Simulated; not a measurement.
Isoelectronic series with 3 electrons, each ion in its NIST ground configuration. Calculated with a radial shooting solver on a logarithmic mesh with Libxc functionals: Dirac Kohn-Sham, PBEsol, spin-unpolarised, spherical densities, point nucleus. Total energies (hartree) and mean radii <r> (bohr):

| ion | configuration | E (hartree) | 2s1/2 | 1s1/2 |
|---|---|---|---|---|
| Li | [He] 2s1 | -7.38782 | 3.945 | 0.5839 |
| K16+ | [He] 2s1 | -388.08306 | 0.3364 | 0.08036 |
| Co24+ | [He] 2s1 | -799.53334 | 0.2301 | 0.05578 |
| Br32+ | [He] 2s1 | -1363.97138 | 0.1738 | 0.04248 |
| Tc40+ | [He] 2s1 | -2088.05224 | 0.1387 | 0.03409 |
| Sb48+ | [He] 2s1 | -2980.87264 | 0.1146 | 0.02827 |
| Pr56+ | [He] 2s1 | -4054.6024 | 0.09682 | 0.02398 |
| Ho64+ | [He] 2s1 | -5325.4448 | 0.08311 | 0.02064 |
| Re72+ | [He] 2s1 | -6815.1314 | 0.07209 | 0.01795 |
| Bi80+ | [He] 2s1 | -8553.3355 | 0.06296 | 0.01572 |
| Pa88+ | [He] 2s1 | -10581.7810 | 0.05517 | 0.01380 |
| Es96+ | [He] 2s1 | -12961.7514 | 0.04834 | 0.01211 |

Cost: 12 timed runs behind this needed 0.02 to 0.03 s of wall time each (median 0.03 s), on one thread (processor not recorded).
